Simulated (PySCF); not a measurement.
Isomers of C6H8O2. Computed with TDDFT B3LYP/def2-SVPD, vertical, gas phase, core orbitals frozen in the response (PySCF 2.14.0, density-fitted response routines). Geometries: GFN2-xTB; one conformer of each isolated species. Triplets are in the Tamm–Dancoff approximation.

A. `C1CC(C(C)C1=O)=O`
B. `C=CC/C=C\OC=O`
C. `C=C=C(C)C(=O)OC`

Lowest singlet levels (six at most, fewer where fewer were computed) with oscillator strengths:

1. 219 nm (f 0.109); 217 nm (f 0.172); 208 nm (f 0.077); 197 nm (f 0.016); 183 nm (f 0.017); 176 nm (f 0.037); T1 4.15 eV
2. 320 nm (f 0.001); 285 nm (f 0.000); 239 nm (f 0.001); 219 nm (f 0.008); 195 nm (f 0.016); 176 nm (f 0.031); T1 3.47 eV
3. 257 nm (f 0.000); 218 nm (f 0.000); 212 nm (f 0.222); 211 nm (f 0.016); 188 nm (f 0.027); 181 nm (f 0.207); T1 4.00 eV

Question: Which spectrum belongs to which structure?

Answer: 1 = B, 2 = A, 3 = C.
- A: S1 at 3.87 eV, HOMO→LUMO (92%); Löwdin shares by element: HOMO oxygen 59%, carbon 20% or more (atoms not listed hold the other 21%); LUMO carbon 34% or more, oxygen 26% (atoms not listed hold the other 40%); HOMO -7.05 and LUMO -1.74 eV.
- B: S1 at 5.65 eV, HOMO→LUMO (41%), HOMO-2→LUMO (40%), HOMO-1→LUMO (12%); Löwdin shares by element: HOMO carbon 62% or more, oxygen 14% or more (atoms not listed hold the other 24%); LUMO carbon 52% or more, oxygen 19% or more (atoms not listed hold the other 29%); HOMO -7.14 and LUMO -0.98 eV.
- C: S1 at 4.82 eV, HOMO-1→LUMO (98%); Löwdin shares by element: HOMO carbon 76% or more (atoms not listed hold the other 24%); LUMO carbon 57% or more, oxygen 17% or more (atoms not listed hold the other 25%); HOMO -7.46 and LUMO -1.28 eV.

Cost: 3 timed runs behind this (TDDFT B3LYP/def2-SVPD; inputs of 16 atoms) took 41 to 84 s of wall time each, on one thread of Arm Neoverse N1 (where recorded). Some hosts were shared with other jobs, which can slow a run.
